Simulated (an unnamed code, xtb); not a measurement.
One start, two levels: H6O3Si3 (intended: SMILES O1[SiH2]O[SiH2]O[SiH2]1), force-field geometry of the drawing.

```xyz
12

Si     0.2153     1.4212    -0.7475
O      0.1041     1.2262     0.9605
Si    -0.9478    -0.1161     1.2348
O     -0.8393    -1.3163    -0.0026
Si     0.7899    -1.2980    -0.5622
O      1.1214     0.1374    -1.4609
H      0.8927     2.6937    -1.0350
H     -1.1262     1.4786    -1.3525
H     -2.3338     0.3693     1.3060
H     -0.6081    -0.7298     2.5271
H      1.0032    -2.4615    -1.4350
H      1.7287    -1.4048     0.5676
```
Charge 0, spin multiplicity 1.

With GFN2-xTB in xtb the first stationary point (minimum) lies 170.3 kJ/mol below the start; the intended bonds are there; point group D3h.

Question: What does B3LYP (VWN5)-D3(BJ)/def2-TZVP, restricted as run in the unnamed code give from the same start?

Answer: The same connectivity: the first stationary point (minimum) lies 113.9 kJ/mol below the start; the intended bonds are there; point group D3h.
Distances (Å): Si1–O2 1.645, Si1–O6 1.645, Si1–H7 1.475, Si1–H8 1.475, O2–Si3 1.645, Si3–O4 1.645, Si3–H9 1.475, Si3–H10 1.475, O4–Si5 1.645, Si5–O6 1.645, Si5–H11 1.475, Si5–H12 1.475; angles (°): O2–Si1–O6 107.7, O2–Si1–H7 109.4, O2–Si1–H8 109.4, O6–Si1–H7 109.4, O6–Si1–H8 109.4, H7–Si1–H8 111.4, Si1–O2–Si3 132.3, O2–Si3–O4 107.7, O2–Si3–H9 109.4, O2–Si3–H10 109.4, O4–Si3–H9 109.4, O4–Si3–H10 109.4, H9–Si3–H10 111.4, Si3–O4–Si5 132.3 (the first ones only).  Bonds are judged by distance (1.2 times the sum of covalent radii, 1.32 for bridging hydrogen, 1.5 where pieces are held stiffly; atoms across a flat four-ring of two O, N, S or halogen bridges, and doubly bridged s-block atoms, are not joined).
